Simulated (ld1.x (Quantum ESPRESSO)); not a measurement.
## Pseudopotential generation for barium: TM, BLYP, non-relativistic.

Ba, norm-conserving Troullier–Martins (Kleinman–Bylander form), made with ld1.x (Quantum ESPRESSO) 7.5 (BLYP, non-relativistic). Core [Kr] 4d10, reference 5s2 5p6 5d0 6s1.5 6p0.5. Waves: 5s (bound): rc 1.55 bohr; 5p (bound): rc 1.80 bohr; 5d (bound, empty): rc 3.15 bohr. Local part: the d channel. Core correction: a·sin(br)/r model core inside 1.30 bohr.

Occupied shells without a wave of their own: 6p, 6s. They enter only through the test configuration that unscreens the potential, and ld1.x also counts them in the model core charge.

All-electron outer shells of the reference configuration (BLYP, non-relativistic, ld1.x):

```csv
shell,level (eV),outermost node (bohr),outermost maximum (bohr)
4d,-93.60,0.32,0.70
5s,-31.63,0.83,1.53
5p,-19.15,0.87,1.69
6s,-3.24,2.04,4.16
5d,-2.82,0.99,2.40
6p,-1.39,2.37,5.34
```

Question: Is a potential produced?

Answer: No. ld1.x (Quantum ESPRESSO) 7.5 stopped with "run_pseudo: Errors in PS-KS equation": the pseudo-atom solver did not find the valence states with the expected number of nodes, which is the usual sign of a ghost state. Before that it printed "Warning: n=2, l=0 expected 1 nodes, found 2".

Time and hardware: the run behind this lasted 0.46 s of wall time on one thread (processor not recorded).
